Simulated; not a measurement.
Born–Oppenheimer molecular dynamics of CH₈FMgN (12 atoms, charge 0, multiplicity 1). It starts from a rough guess of a transition structure, not a stationary point.

Computed with UKS PBE-D4/STO-3G.

```
ensemble                      : NVE (velocity Verlet)
time step                     : 0.5 fs
steps asked                   : 150
starting velocities drawn for : 100 K
seed                          : 927378
```

Frames 1 fs apart, positions in Å, forces in eV/Å.

Velocities at 20.0 fs (Å/ps):

```
Mg -21.03 9.62 -4.59
H 68.70 25.46 -27.21
C 3.37 11.32 -1.96
H 26.26 9.68 -30.38
F 16.54 -17.59 6.61
H 21.89 -25.13 13.45
N -3.23 -6.44 6.63
H 8.81 33.67 -25.38
H 12.85 20.90 -4.83
H 4.44 4.06 2.09
H 34.67 -5.95 4.41
H 22.51 -8.46 -14.75
```

```xyz
12
Properties=species:S:1:pos:R:3:forces:R:3 time_fs=20.0 energy_less_start_eV=-2.062 T=1694
Mg 0.160 -0.494 0.687 -0.79 1.47 -0.86
H 1.381 0.571 -0.390 0.19 -1.80 1.00
C 0.082 -2.418 1.264 0.08 1.13 -0.37
H -0.875 1.613 -0.375 0.86 -0.53 -0.25
F -1.168 0.782 0.475 0.48 -0.74 0.32
H 0.803 1.101 -0.795 -0.45 1.50 -0.40
N -0.070 2.076 -1.198 -0.06 -1.77 2.59
H 1.014 -2.972 1.175 0.55 -0.28 -0.04
H -0.264 -2.534 2.287 -0.16 -0.07 0.71
H -0.649 -2.935 0.644 -0.39 -0.36 -0.38
H -0.113 1.922 -2.193 -0.50 0.29 -2.16
H 0.460 2.923 -0.961 0.19 1.15 -0.17
12
Properties=species:S:1:pos:R:3:forces:R:3 time_fs=21.0 energy_less_start_eV=-2.055 T=1688
Mg 0.138 -0.484 0.682 -0.37 1.01 -0.71
H 1.450 0.588 -0.412 -0.15 -1.60 0.87
C 0.085 -2.406 1.262 -0.01 1.15 -0.68
H -0.845 1.620 -0.406 0.38 -0.69 0.21
F -1.152 0.765 0.482 0.20 -0.21 0.04
H 0.823 1.083 -0.784 0.00 1.26 -0.28
N -0.073 2.069 -1.191 0.66 -0.89 1.39
H 1.025 -2.939 1.150 0.56 -0.34 0.07
H -0.251 -2.514 2.286 -0.12 -0.15 0.80
H -0.646 -2.933 0.645 -0.31 -0.28 -0.26
H -0.081 1.917 -2.199 -0.63 0.15 -1.46
H 0.483 2.920 -0.977 -0.21 0.61 0.00
12
Properties=species:S:1:pos:R:3:forces:R:3 time_fs=22.0 energy_less_start_eV=-2.005 T=1647
Mg 0.117 -0.474 0.677 0.23 0.35 -0.54
H 1.518 0.590 -0.426 -0.68 -1.18 0.63
C 0.088 -2.394 1.260 -0.08 0.91 -0.78
H -0.812 1.621 -0.435 -0.38 -0.92 0.88
F -1.135 0.747 0.489 -0.27 0.46 -0.22
H 0.843 1.076 -0.775 0.57 0.84 -0.10
N -0.076 2.062 -1.182 1.89 0.07 -0.68
H 1.042 -2.910 1.125 0.33 -0.26 0.19
H -0.240 -2.495 2.292 0.01 -0.21 0.58
H -0.647 -2.933 0.643 -0.10 -0.13 -0.04
H -0.055 1.914 -2.218 -0.79 0.10 -0.09
H 0.504 2.922 -0.992 -0.71 -0.02 0.17
12
Properties=species:S:1:pos:R:3:forces:R:3 time_fs=23.0 energy_less_start_eV=-1.839 T=1521
Mg 0.096 -0.464 0.672 1.03 -0.53 -0.33
H 1.579 0.580 -0.434 -1.12 -0.75 0.41
C 0.092 -2.380 1.256 -0.10 0.56 -0.70
H -0.782 1.612 -0.456 -1.13 -1.14 1.55
F -1.118 0.729 0.495 -0.98 1.28 -0.44
H 0.869 1.078 -0.767 0.98 0.44 0.01
N -0.077 2.054 -1.174 3.10 0.86 -2.61
H 1.062 -2.884 1.102 -0.05 -0.11 0.32
H -0.229 -2.478 2.304 0.18 -0.24 0.14
H -0.648 -2.934 0.640 0.13 0.03 0.19
H -0.036 1.911 -2.238 -0.94 0.05 1.11
H 0.518 2.924 -1.006 -1.11 -0.46 0.34
12
Properties=species:S:1:pos:R:3:forces:R:3 time_fs=24.0 energy_less_start_eV=-1.649 T=1375
Mg 0.075 -0.454 0.666 2.09 -1.62 -0.12
H 1.630 0.563 -0.439 -1.47 -0.35 0.26
C 0.095 -2.366 1.252 -0.06 0.24 -0.49
H -0.763 1.593 -0.462 -1.43 -1.16 1.81
F -1.102 0.712 0.501 -1.97 2.30 -0.63
H 0.904 1.084 -0.759 1.21 0.07 0.08
N -0.076 2.047 -1.168 3.66 1.16 -3.58
H 1.081 -2.858 1.082 -0.41 0.03 0.42
H -0.216 -2.463 2.317 0.33 -0.24 -0.33
H -0.648 -2.936 0.639 0.31 0.16 0.37
H -0.027 1.910 -2.247 -1.02 -0.02 1.72
H 0.522 2.922 -1.016 -1.25 -0.55 0.50
12
Properties=species:S:1:pos:R:3:forces:R:3 time_fs=25.0 energy_less_start_eV=-1.529 T=1281
Mg 0.055 -0.444 0.661 3.38 -2.91 0.07
H 1.667 0.543 -0.440 -1.60 -0.06 0.20
C 0.098 -2.352 1.248 0.02 0.02 -0.27
H -0.757 1.563 -0.451 -1.05 -0.79 1.42
F -1.087 0.697 0.507 -3.21 3.49 -0.77
H 0.950 1.091 -0.750 1.14 -0.19 0.07
N -0.073 2.041 -1.164 3.27 0.74 -3.22
H 1.096 -2.833 1.066 -0.65 0.11 0.48
H -0.201 -2.451 2.327 0.42 -0.23 -0.68
H -0.645 -2.936 0.642 0.38 0.21 0.45
H -0.027 1.907 -2.241 -1.00 -0.12 1.62
H 0.514 2.915 -1.022 -1.10 -0.26 0.63
12
Properties=species:S:1:pos:R:3:forces:R:3 time_fs=26.0 energy_less_start_eV=-1.435 T=1207
Mg 0.036 -0.436 0.655 4.77 -4.34 0.27
H 1.688 0.522 -0.440 -1.43 0.08 0.20
C 0.102 -2.338 1.244 0.10 -0.05 -0.07
H -0.761 1.526 -0.426 -0.27 -0.12 0.59
F -1.074 0.683 0.513 -4.61 4.76 -0.83
H 1.007 1.096 -0.740 0.74 -0.29 -0.01
N -0.068 2.035 -1.163 2.26 -0.23 -1.76
H 1.106 -2.806 1.055 -0.68 0.11 0.46
H -0.180 -2.440 2.330 0.41 -0.20 -0.80
H -0.639 -2.933 0.649 0.34 0.18 0.41
H -0.036 1.904 -2.220 -0.88 -0.23 0.84
H 0.496 2.906 -1.021 -0.73 0.33 0.70
12
Properties=species:S:1:pos:R:3:forces:R:3 time_fs=27.0 energy_less_start_eV=-1.259 T=1071
Mg 0.020 -0.429 0.650 6.12 -5.78 0.46
H 1.696 0.502 -0.438 -1.00 0.05 0.27
C 0.105 -2.324 1.239 0.16 0.01 0.05
H -0.768 1.487 -0.396 0.49 0.62 -0.32
F -1.063 0.671 0.518 -6.04 5.97 -0.78
H 1.071 1.098 -0.731 0.12 -0.21 -0.14
N -0.061 2.029 -1.162 1.20 -1.26 0.25
H 1.109 -2.778 1.048 -0.51 0.04 0.38
H -0.157 -2.432 2.326 0.33 -0.16 -0.68
H -0.629 -2.929 0.660 0.19 0.07 0.27
H -0.055 1.899 -2.190 -0.73 -0.32 -0.44
H 0.470 2.900 -1.014 -0.32 0.96 0.69
12
Properties=species:S:1:pos:R:3:forces:R:3 time_fs=28.0 energy_less_start_eV=-1.004 T=875
Mg 0.005 -0.425 0.645 7.30 -6.98 0.57
H 1.694 0.482 -0.433 -0.60 -0.04 0.35
C 0.108 -2.310 1.235 0.19 0.13 0.08
H -0.770 1.454 -0.369 1.00 1.27 -1.07
F -1.055 0.662 0.523 -7.29 6.98 -0.63
H 1.136 1.098 -0.723 -0.44 -0.14 -0.24
N -0.053 2.022 -1.162 0.61 -1.87 2.07
H 1.107 -2.750 1.044 -0.17 -0.10 0.23
H -0.130 -2.425 2.316 0.18 -0.12 -0.34
H -0.617 -2.925 0.674 -0.02 -0.09 0.07
H -0.080 1.890 -2.165 -0.62 -0.33 -1.65
H 0.442 2.903 -1.001 -0.13 1.28 0.55
12
Properties=species:S:1:pos:R:3:forces:R:3 time_fs=29.0 energy_less_start_eV=-0.809 T=726
Mg -0.006 -0.423 0.640 8.09 -7.75 0.60
H 1.687 0.462 -0.425 -0.26 -0.12 0.40
C 0.112 -2.296 1.230 0.17 0.22 0.02
H -0.762 1.434 -0.353 1.22 1.66 -1.52
F -1.050 0.657 0.528 -8.14 7.68 -0.46
H 1.196 1.097 -0.717 -0.88 -0.09 -0.29
N -0.045 2.014 -1.160 0.60 -1.89 2.85
H 1.103 -2.723 1.043 0.25 -0.26 0.05
H -0.101 -2.420 2.302 0.00 -0.08 0.14
H -0.606 -2.921 0.688 -0.22 -0.24 -0.12
H -0.111 1.879 -2.156 -0.56 -0.17 -1.94
H 0.412 2.917 -0.983 -0.27 1.04 0.27
12
Properties=species:S:1:pos:R:3:forces:R:3 time_fs=30.0 energy_less_start_eV=-0.780 T=703
Mg -0.014 -0.424 0.636 8.30 -7.90 0.55
H 1.677 0.441 -0.413 0.02 -0.17 0.41
C 0.116 -2.282 1.226 0.14 0.13 -0.06
H -0.744 1.429 -0.350 1.13 1.71 -1.58
F -1.050 0.656 0.532 -8.42 7.98 -0.36
H 1.249 1.095 -0.714 -1.18 -0.08 -0.29
N -0.036 2.005 -1.156 0.94 -1.43 2.27
H 1.102 -2.698 1.042 0.58 -0.38 -0.13
H -0.072 -2.415 2.290 -0.16 -0.04 0.59
H -0.597 -2.920 0.701 -0.32 -0.33 -0.24
H -0.147 1.866 -2.164 -0.44 0.15 -1.07
H 0.379 2.942 -0.962 -0.59 0.36 -0.09
12
Properties=species:S:1:pos:R:3:forces:R:3 time_fs=31.0 energy_less_start_eV=-0.894 T=790
Mg -0.019 -0.429 0.631 7.89 -7.34 0.41
H 1.667 0.418 -0.397 0.14 -0.06 0.32
C 0.119 -2.267 1.221 0.16 -0.27 -0.04
H -0.714 1.440 -0.362 0.71 1.35 -1.18
F -1.054 0.659 0.536 -8.05 7.81 -0.35
H 1.290 1.093 -0.714 -1.28 -0.21 -0.20
N -0.027 1.995 -1.151 1.41 -0.64 0.82
H 1.107 -2.677 1.040 0.69 -0.43 -0.25
H -0.045 -2.410 2.283 -0.26 0.01 0.81
H -0.591 -2.921 0.712 -0.29 -0.30 -0.25
H -0.188 1.854 -2.182 -0.24 0.48 0.32
H 0.341 2.970 -0.941 -0.87 -0.41 -0.42
```

Of the whole run (75 fs, mean temperature of the second half 1079 K): The conserved energy stayed within 0.54 meV per atom of its start (net change -0.47 meV per atom), so the integration is sound. The system heated up, since it started high on the potential surface and ran downhill. A run of 0.075 ps of so small a system gives no equilibrium averages. The orbitals stay closed-shell, which can raise the energy where a bond breaks towards radicals; this wasn't checked here. Limits of this set-up: minimal basis.

Time of the run: 5.7 min on 1 thread of Arm Neoverse V2 (shared host), peak memory 0.12 GiB.
